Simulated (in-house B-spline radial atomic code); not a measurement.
Atomic self-consistent-field run: Bh7+ (an excited or competing configuration). Level of theory: Dirac-Hartree-Fock, average of configuration, Fermi nucleus of rms radius 5.97332 fm; calculated with an all-electron radial atomic-structure program (B-spline basis).

Command:
```bash
python run_scf.py task.json out
```
Settings (nuclear radius in fm, mass in u):
```
Z                107
configuration    [Xe] 4f14 5d10 5f13 6s2 6p5 7d1 7g1
hamiltonian      dirac
method           hf
spin_polarised   False
nucleus          fermi
rms_radius       5.97332
atomic_mass      270.13337
speed_of_light   137.035999084
```

Output (hartree, bohr):
```
 radial grid: 69 intervals, B-splines of order 8, outer radius 31.8182 bohr

 iter        energy (Eh)    residual
    1      -41715.794718    3.36e+00
    2      -41743.808731    7.83e-01
    3      -41751.883330    2.09e-01
    4      -41752.395923    6.48e-02
    5      -41752.449617    1.99e-02
    6      -41752.455098    7.49e-03
    7      -41752.455862    4.61e-04
    8      -41752.455867    1.20e-04
    9      -41752.455867    2.33e-06
   10      -41752.455867    3.50e-07

 total energy                    -41752.45587
 kinetic                           56757.7515
 electron-nucleus                -112601.7834
 electron-electron                 14091.5760

 first-order corrections (not in the total)
   Gaunt                            74.0718
   retardation                      -7.6034
   frequency dependence             -2.0739
   self-energy                      68.2398
   Uehling                         -22.2080
   Wichmann-Kroll                    1.3634
   recoil                            0.0433

 orbital      occ     eigenvalue          <r>       <r^2>       <1/r>       <r^4>     <1/r^3>       r_max    small
 1s1/2      2.000     -6260.6091     0.010697 0.000165154     166.112 8.33333e-08           -    0.005948  1.83e-01
 2s1/2      2.000     -1255.8507    0.0439297  0.00236522     43.7497 1.03295e-05           -     0.03778  4.47e-02
 2p1/2      2.000     -1217.9620    0.0346031  0.00155936     43.9811 5.56493e-06           -     0.02544  4.51e-02
 2p3/2      4.000      -909.3847    0.0470746  0.00270739     27.2044 1.45084e-05     61953.8     0.03653  3.52e-02
 3s1/2      2.000      -338.8597     0.115649    0.015494     15.5174 0.000368812           -       0.108  1.56e-02
 3p1/2      2.000      -321.1834     0.107523   0.0136624     15.4781 0.000302758           -     0.09884  1.57e-02
 3p3/2      4.000      -246.7921     0.129681   0.0196146     11.0294 0.000604827     16505.8      0.1204  1.28e-02
 3d3/2      4.000      -219.7512     0.110976   0.0144727      10.909 0.000369862     2965.97     0.09149  1.26e-02
 3d5/2      6.000      -206.4042     0.117163   0.0160041     10.1799 0.000443227     2058.52     0.09691  1.20e-02
 4s1/2      2.000       -99.1231     0.248619   0.0699794     6.61549  0.00699881           -      0.2393  5.98e-03
 4p1/2      2.000       -90.6757     0.244811   0.0684377     6.51897   0.0068485           -      0.2341  5.89e-03
 4p3/2      4.000       -69.6680     0.284977   0.0923589     5.03772   0.0123584     4757.72      0.2733  4.83e-03
 4d3/2      4.000       -56.5508     0.277318   0.0886165     4.86024   0.0119656     830.242      0.2597  4.59e-03
 4d5/2      6.000       -52.9803     0.288502    0.095676     4.60121   0.0138828     557.582      0.2703  4.35e-03
 5s1/2      2.000       -28.2822     0.500187     0.27983      3.0049    0.108939           -      0.4817  2.13e-03
 5p1/2      2.000       -24.5621     0.512014    0.294601     2.89322    0.122878           -      0.4887  2.02e-03
 5p3/2      4.000       -18.8318     0.592235    0.393662     2.33555    0.219495        1261      0.5633  1.62e-03
 4f5/2      6.000       -35.7461     0.269046   0.0836949     4.36701   0.0119263       148.1       0.223  3.97e-03
 4f7/2      8.000       -34.7296     0.274294   0.0868372     4.27055   0.0127791     135.472      0.2275  3.87e-03
 5d3/2      4.000       -13.3331     0.633839    0.455184     2.12744    0.305396     195.247      0.5877  1.39e-03
 5d5/2      6.000       -12.4785     0.659407    0.492249     2.02307     0.35691     128.339      0.6103  1.30e-03
 5f5/2      5.571        -6.0444     0.785253    0.714936     1.64693    0.841581     24.2682      0.6737  9.03e-04
 5f7/2      7.429        -5.8831     0.802466    0.746444     1.60692    0.917823     21.7766      0.6871  8.68e-04
 6s1/2      2.000        -8.1417       1.0307      1.1815     1.34283       1.937           -      0.9724  6.26e-04
 6p1/2      1.667        -6.7762      1.09447     1.33556     1.25459     2.50032           -       1.025  5.63e-04
 6p3/2      3.333        -5.4965      1.27576     1.80864     1.02825     4.54414     268.814       1.195  4.21e-04
 7d3/2      0.400        -1.9612      2.97218     9.78813    0.436425     128.055     9.79624        2.95  1.05e-04
 7d5/2      0.600        -1.9165      3.04427     10.2664    0.424811     140.615     6.59104        3.03  1.00e-04
 7g7/2      0.444        -0.7131      6.94539     56.0547    0.215623     4384.05    0.103703       7.876  3.43e-05
 7g9/2      0.556        -0.7139      6.93899     55.9319    0.215515     4362.87    0.102461       7.864  3.42e-05
```

Time taken, with all properties: 1.8 s on 1 thread of Arm Neoverse V2, with other jobs on the host.

For the Dirac Hamiltonian the kinetic term is c α·p + (β - 1)c².
